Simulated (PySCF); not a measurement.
Compound: C4H7FNSi (doublet state).
Numbering: `[NH2:1][Si@H:2]1[CH:3][CH2:4][C:5]([F:6])=[CH:7]1` (hydrogens: H8, H9 on N1; H10 on Si2; H11 on C3; H12, H13 on C4; H14 on C7)

Geometry (GFN2-xTB, Å), atoms numbered from 1 in this order:
```
atom  x, y, z in Å
N1     2.3987   -0.4304   -0.4428
Si2    1.0547    0.4624    0.1675
C3    -0.2871    0.6353   -1.1016
C4    -1.5985    0.1955   -0.5810
C5    -1.3811   -0.3571    0.7926
F6    -2.4890   -0.8606    1.3939
C7    -0.1812   -0.3419    1.3468
H8     2.2399   -1.3139   -0.9005
H9     3.2464   -0.4675    0.0981
H10    1.6413    1.6840    0.7269
H11   -0.2461    1.0678   -2.0861
H12   -2.3198    1.0247   -0.5436
H13   -2.0626   -0.5628   -1.2271
H14   -0.0162   -0.7358    2.3347
```

The hyperfine couplings belong to this conformer and change with its torsions.

Computed, not measured: UKS B3LYP, pcH-1 on C F H N Si, non-relativistic, mean-field spin-orbit, GIAO (PySCF 2.14.0). The structure is a single GFN2-xTB conformer in the gas phase; no vibrational or solvent corrections. Couplings are sensitive to structure, and on GFN2-xTB geometries they can be far from those on DFT ones. The SCF solution wasn't tested for stability.

Principal values of hyperfine tensors in MHz (contact, dipolar and spin–orbit terms together), for some of the nuclei:

```tsv
atom	isotope	A1	A2	A3
H13	1H	85.27	86.95	99.49
C3	13C	5.08	5.98	230.65
H11	1H	-92.89	-57.27	-20.11
H10	1H	40.15	41.84	48.48
Si2	29Si	38.33	41.10	45.80
C4	13C	-32.84	-29.32	-28.19
N1	14N	9.36	9.57	11.19
H9	1H	4.33	4.83	8.87
```

(1) Split each tensor into its isotropic and traceless parts, and turn a_iso into mT with g = 2.0026.

(2) What spin density at the nucleus of H10 lies behind its contact coupling (g_N = 5.58569)?

(3) H12 (1H, g_N = 5.58569) isn't in the table. Its spin density at the nucleus is 0.02249 bohr⁻³. What is its contact coupling?

(4) Name the largest traceless tensor T of the table and describe it.

(5) What first-order splitting does C3 cause when the field lies along A1, A2 or A3 of its tensor (g taken as isotropic, no quadrupole term)?

Answers

(1) a_iso = (A1 + A2 + A3)/3, Ti = Ai − a_iso; 1 mT corresponds to 28.029 MHz. The tensors hold a spin–orbit part: the run splits a_iso into a_FC + a_SO, and T includes its anisotropic share.

| atom | a_iso (MHz) | a_FC | a_SO | a_iso (mT) | T1 | T2 | T3 |
| --- | --- | --- | --- | --- | --- | --- | --- |
| H13 | 90.57 | 90.57 | 0.00 | 3.231 | -5.30 | -3.62 | 8.92 |
| C3 | 80.57 | 80.70 | -0.13 | 2.875 | -75.49 | -74.59 | 150.08 |
| H11 | -56.76 | -56.77 | 0.01 | -2.025 | -36.14 | -0.51 | 36.65 |
| H10 | 43.49 | 43.49 | 0.00 | 1.552 | -3.34 | -1.65 | 4.99 |
| Si2 | 41.74 | 41.79 | -0.05 | 1.489 | -3.41 | -0.64 | 4.06 |
| C4 | -30.12 | -30.13 | 0.01 | -1.075 | -2.72 | 0.80 | 1.93 |
| N1 | 10.04 | 10.04 | 0.00 | 0.358 | -0.68 | -0.47 | 1.15 |
| H9 | 6.01 | 6.01 | 0.00 | 0.214 | -1.68 | -1.18 | 2.86 |

(2) a_FC = 800.24 MHz bohr³ × g_N × ρ(0)/(2S). With a_FC = 43.49 MHz and 2S = 1, ρ(0) = 0.00973 bohr⁻³. In magnitude that is 3.1 % of the 1/π = 0.318 of a free hydrogen atom.

(3) By the same relation, a_FC = 100.5 MHz. Its full tensor has the principal values 95.15, 97.42, 109.06 MHz.

(4) C3: -75.5, -74.6, 150.1 MHz (the dipolar term alone has -75.4, -74.6, 150.0), axial, in the ratio −1:−1:+2, the form that spin in one p orbital centred on that nucleus gives.

(5) 2 lines (I = 1/2), spaced by |A_i|/(g × 13.996): 0.18, 0.21, 8.23 mT along the axes of A1, A2 and A3.

Timing: the PySCF run behind this (14 atoms in its input) took 73 s of wall time on one thread of Arm Neoverse V1, with a peak memory of 0.94 GiB. The host was shared with other jobs.
